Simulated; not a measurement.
Program: an electronic-structure code.

`C1C[SiH2][SiH2]1` at its PBE0-D4/def2-TZVP geometry, where that method's forces vanish. The species carries charge 0 and has multiplicity 1.

| atom | x (Å) | y (Å) | z (Å) |
| --- | --- | --- | --- |
| C1 | -0.620 | -0.392 | -0.940 |
| C2 | -0.197 | -1.117 | 0.366 |
| Si3 | 0.294 | 0.413 | 1.393 |
| Si4 | 0.535 | 1.120 | -0.810 |
| H5 | -1.653 | -0.041 | -0.856 |
| H6 | -0.557 | -1.009 | -1.839 |
| H7 | 0.704 | -1.713 | 0.189 |
| H8 | -0.956 | -1.787 | 0.776 |
| H9 | 1.397 | 0.268 | 2.382 |
| H10 | -0.884 | 1.013 | 2.080 |
| H11 | 0.055 | 2.417 | -1.362 |
| H12 | 1.882 | 0.831 | -1.379 |

(1) For each bond, give half the difference of the two atoms' forces along it (eV/Å; positive pushes the atoms apart) under PBE-D4, r2SCAN-D4, B3LYP-D4, ωB97M-V in def2-TZVPP. (Best estimate.)

Answers

(1) The calculation gave: 
```json
{"bond": "C1–C2", "length (Å)": "1.553", "PBE-D4": "0.04", "r2SCAN-D4": "0.18", "B3LYP-D4": "0.25", "ωB97M-V": "0.22"}
{"bond": "C1–Si4", "length (Å)": "1.907", "PBE-D4": "0.06", "r2SCAN-D4": "0.03", "B3LYP-D4": "0.15", "ωB97M-V": "0.03"}
{"bond": "C1–H5", "length (Å)": "1.095", "PBE-D4": "0.10", "r2SCAN-D4": "-0.04", "B3LYP-D4": "-0.10", "ωB97M-V": "-0.07"}
{"bond": "C1–H6", "length (Å)": "1.092", "PBE-D4": "0.10", "r2SCAN-D4": "-0.04", "B3LYP-D4": "-0.12", "ωB97M-V": "-0.10"}
{"bond": "C2–Si3", "length (Å)": "1.907", "PBE-D4": "0.05", "r2SCAN-D4": "0.03", "B3LYP-D4": "0.15", "ωB97M-V": "0.03"}
{"bond": "C2–H7", "length (Å)": "1.095", "PBE-D4": "0.10", "r2SCAN-D4": "-0.04", "B3LYP-D4": "-0.10", "ωB97M-V": "-0.07"}
{"bond": "C2–H8", "length (Å)": "1.092", "PBE-D4": "0.10", "r2SCAN-D4": "-0.04", "B3LYP-D4": "-0.12", "ωB97M-V": "-0.10"}
{"bond": "Si3–Si4", "length (Å)": "2.326", "PBE-D4": "0.02", "r2SCAN-D4": "0.05", "B3LYP-D4": "0.20", "ωB97M-V": "0.08"}
{"bond": "Si3–H9", "length (Å)": "1.489", "PBE-D4": "0.05", "r2SCAN-D4": "-0.03", "B3LYP-D4": "-0.13", "ωB97M-V": "-0.11"}
{"bond": "Si3–H10", "length (Å)": "1.490", "PBE-D4": "0.08", "r2SCAN-D4": "-0.02", "B3LYP-D4": "-0.11", "ωB97M-V": "-0.11"}
{"bond": "Si4–H11", "length (Å)": "1.489", "PBE-D4": "0.05", "r2SCAN-D4": "-0.03", "B3LYP-D4": "-0.13", "ωB97M-V": "-0.11"}
{"bond": "Si4–H12", "length (Å)": "1.490", "PBE-D4": "0.08", "r2SCAN-D4": "-0.02", "B3LYP-D4": "-0.11", "ωB97M-V": "-0.11"}
```

B3LYP here is the variant with VWN-RPA as its local correlation; programs differ in this.

Wall-clock times of runs on this molecule (12 atoms): PBE-D4/def2-TZVPP single point, 2.5 s; PBE0-D4/def2-TZVPP single point, 3 s; B3LYP-D4/def2-TZVPP single point, 5.5 s; B97M-V/def2-TZVPP single point, 8 s; PBE0-D4/def2-TZVP relaxation, 18 s; PBE0-D4/def2-TZVP vibrational analysis, 2.7 min. They ran on 4 threads of AMD EPYC 7R13. The hosts were shared with other jobs. The program was a development build.
